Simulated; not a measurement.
Single points on C17H28O⁻.

```yaml
crystal:
  periodic: [false, false, false]
  atoms:
    - {symbol: C, position_ang: [-2.216988, -0.353147, -1.666491]}
    - {symbol: C, position_ang: [-0.507627, -0.514507, -3.504773]}
    - {symbol: C, position_ang: [-0.457301, -2.113305, -1.564450]}
    - {symbol: O, position_ang: [-0.407478, -0.213781, -0.047991]}
    - {symbol: C, position_ang: [1.332723, -0.331944, -1.767349]}
    - {symbol: C, position_ang: [-0.642994, -0.674519, 3.913002]}
    - {symbol: C, position_ang: [1.685691, -0.615222, 2.769971]}
    - {symbol: C, position_ang: [-0.425183, 1.424574, -1.870949]}
    - {symbol: C, position_ang: [1.614043, 1.791647, -0.424315]}
    - {symbol: C, position_ang: [-0.652314, 1.626767, 2.753813]}
    - {symbol: C, position_ang: [-1.373303, -1.321779, -2.517256]}
    - {symbol: C, position_ang: [-1.264166, 0.572370, -0.894715]}
    - {symbol: C, position_ang: [-1.405234, 0.378853, 3.061363]}
    - {symbol: C, position_ang: [0.411850, 0.450430, -2.734195]}
    - {symbol: C, position_ang: [0.423941, -1.116148, -0.797130]}
    - {symbol: C, position_ang: [2.301361, 0.616243, -1.033369]}
    - {symbol: C, position_ang: [0.465276, -1.442575, 3.179558]}
    - {symbol: C, position_ang: [0.479615, 2.439144, -1.144797]}
    - {symbol: H, position_ang: [-2.895478, 0.250630, -2.305841]}
    - {symbol: H, position_ang: [-2.849027, -0.914327, -0.946992]}
    - {symbol: H, position_ang: [-1.157186, 0.058413, -4.201518]}
    - {symbol: H, position_ang: [0.104073, -1.203212, -4.127021]}
    - {symbol: H, position_ang: [-1.060427, -2.702262, -0.842275]}
    - {symbol: H, position_ang: [0.180558, -2.827596, -2.127166]}
    - {symbol: H, position_ang: [1.422973, 0.147888, 2.011176]}
    - {symbol: H, position_ang: [1.926766, -1.073832, -2.345105]}
    - {symbol: H, position_ang: [-1.388642, -1.409003, 4.289538]}
    - {symbol: H, position_ang: [-0.220434, -0.179018, 4.816756]}
    - {symbol: H, position_ang: [2.480147, -1.260400, 2.338767]}
    - {symbol: H, position_ang: [2.125767, -0.086245, 3.641630]}
    - {symbol: H, position_ang: [-1.132841, 1.979981, -2.524970]}
    - {symbol: H, position_ang: [2.074431, 2.302936, 0.435407]}
    - {symbol: H, position_ang: [-0.182205, 1.781320, 1.771284]}
    - {symbol: H, position_ang: [-0.425306, 2.349416, 3.555627]}
    - {symbol: H, position_ang: [-2.036328, -2.016800, -3.074515]}
    - {symbol: H, position_ang: [-1.824989, 1.229295, -0.196787]}
    - {symbol: H, position_ang: [-1.723025, -0.110217, 2.116556]}
    - {symbol: H, position_ang: [-2.332844, 0.637342, 3.625065]}
    - {symbol: H, position_ang: [1.034928, 1.031941, -3.449747]}
    - {symbol: H, position_ang: [1.038697, -1.635988, -0.033067]}
    - {symbol: H, position_ang: [2.878934, 0.056152, -0.266240]}
    - {symbol: H, position_ang: [3.063696, 0.957132, -1.784441]}
    - {symbol: H, position_ang: [0.026611, -1.923109, 2.276654]}
    - {symbol: H, position_ang: [0.796464, -2.277609, 3.836349]}
    - {symbol: H, position_ang: [-0.124628, 3.065496, -0.452624]}
    - {symbol: H, position_ang: [0.866998, 3.152375, -1.921326]}
basis:
  gaussian: {orbitals: def2-TZVP, fitting: {mean_field: def2-universal-jkfit}, initial_orbitals: start.molden}
total_charge: -1
magnetization: {spin_polarized: true, initial_magnetization: 3}
hamiltonian: {xc: pbe, dispersion: d4}
scf: {omitted_lower_state_checks: [starts]}
output: {orbitals: {seedname: orbitals}}
```

The file start.molden holds the orbitals of an earlier run on this structure, at another level or in another basis.

```sh
$ dft run in.yaml --threads 2 --pin off --events-out ev --progress --plain --max-ram 22528MiB --backend cuda --devices 0, --max-vram 18GiB
```

Shortened log:

```
Functional definition: PBE
1856 factors; integrals over basis functions are off by at most 8.6e-1 eV
mean field evaluation 1: about -20108.5999 eV, gradient 1.2e1 eV
mean field evaluation 2: about -20108.9704 eV, gradient 4.4e-1 eV
mean field evaluation 4: about -20109.0034 eV, gradient 4.6e-2 eV
mean field evaluation 8: about -20109.0034 eV, gradient 3.0e-5 eV
mean field -20109.00338175 eV, -738.9922439072 hartree, gradient 3.0e-5 eV, S^2 3.757977; 0 other end points of the search recorded, 0 dependent functions left out
reference -20109.00346878 eV, -738.9922471054 hartree; 71, 68 occupied and 655, 658 virtual orbitals, 1856 factors
Total energy: -20110.68164554 eV, -739.0539189639 hartree
Checks for a lower state left out: starts
```

Hardware: 2 threads of AMD EPYC 7R13 on a shared host and a share (18 GiB) of an NVIDIA H100 80GB HBM3. Wall time 9.5 s.

First input, but with `hamiltonian: {xc: r2scan, dispersion: d4}` (abridged; 14 s):

```
Functional definition: r2SCAN
mean field -20124.28572997 eV, -739.5538598457 hartree, gradient 1.3e-5 eV, S^2 3.766601
Total energy: -20124.80803485 eV, -739.5730541960 hartree
Checks for a lower state left out: starts
```

First input, but with `gaussian: {orbitals: def2-TZVP, fitting: {mean_field: def2-universal-jkfit}}`, `hamiltonian: {xc: pbe0, dispersion: d4}` (abridged; 11 s):

```
Functional definition: PBE0
mean field evaluation 16: about -20111.8796 eV, gradient 1.5e-3 eV
mean field -20111.87960488 eV, -739.0979431578 hartree, gradient 2.6e-5 eV, S^2 3.761350
Total energy: -20113.33592344 eV, -739.1514618775 hartree
Checks for a lower state left out: starts
```

Geometry: PBE-D4/def2-SVP, that of the neutral triplet.

Single mean-field runs in def2-TZVP are fitted with def2-universal-jkfit. At PBE-D4/def2-TZVP, r2SCAN-D4/def2-TZVP, PBE0-D4/def2-TZVP the highest occupied level of the charge -1 quartet lies above zero (up to 3.01 eV). By energy differences its removal costs -1.66 eV (vertical, to the charge 0 triplet, at r2SCAN-D4/def2-TZVP), but a singlet of that charge lies lower, at -4.72 eV. In the quartet geometry the species has come apart into loosely held pieces. At PBE0-D4/def2-TZVP a doublet of charge -1 lies 1.53 eV below the quartet, each at its own geometry.
